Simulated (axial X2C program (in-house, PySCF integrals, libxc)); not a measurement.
**FlH: cheaper levels and CCSD(T), 2c**

All values were computed with an in-house all-electron X2C program for linear molecules (integrals from PySCF). Two-component (2c) means X2C with spin–orbit coupling and atomic mean-field two-electron Coulomb and Gaunt terms. Basis: Fl dyall-cv3z [14s16p11d8f1g], H dyall-v3z [6s2p1d] (cores contracted in-house); Gaussian nuclei, density fitting, unrestricted open shells. Masses: Fl 289 u (mass number), H 1.008 u.

State: Ω = 1/2 (⟨Sz⟩ = 0.13, ⟨Lz⟩ = 0.37 at HF); fragments Fl + H.

```
level  Re (Å)  ωe (cm⁻¹)  De (eV)
 PBE0   2.077      807.0    0.190
  MP2   2.052      534.7      n/a
 CCSD   2.022      842.6    0.095
B3LYP   2.117      761.5    0.265
```

Correlated methods: 15 electrons correlated (number of frozen shells: Fl 6 s, 5 p, 3 d, 2 f; H none), 181 virtual spin orbitals or spinors in MP2, 90 natural virtuals in coupled cluster.

CCSD(T), same Hamiltonian and basis:

Re = 2.009 Å, ωe = 901.2 cm⁻¹, De = 0.12 eV; T1 = 0.019 (Lee–Taylor normalisation).

Give the differences from CCSD(T) in the columns below.



```csv
level,ΔRe (Å),Δωe (cm⁻¹)
PBE0,0.068,-94
MP2,0.043,-366
CCSD,0.013,-59
B3LYP,0.108,-140
```

The state is one determinant whose occupation by symmetry is held fixed; it was picked as the lowest of a PBE0 search that is not exhaustive. Dissociation energies refer to the lowest single-determinant-based atoms at the same level and basis. Density functionals use the spin component along the axis (collinear). Coupled cluster ran in a truncated set of natural virtual spinors; the MP2 energy of the rest was added. (T) has no such correction and the atoms are truncated less, which lowers De at CCSD(T) by a hundredth of an eV or more. Without a current term, density functionals place determinants with orbital angular momentum somewhat too high. The determinant is spin-polarised beyond a pure state at some levels (its spin-free form has ⟨S²⟩ too high), which makes Re and μ there less reliable. The levels of this run spread widely (ωe from 535 to 901 cm⁻¹), so these constants depend on the method. The bond is weak, and without diffuse functions and with truncated virtuals even CCSD(T) can be tens of per cent off in De.

Cost: 4 timed runs behind this (inputs of 2 atoms) needed 9.9 to 83 s of wall time each, on one thread of Intel Xeon at 2.3 GHz. The hosts were shared with other jobs.
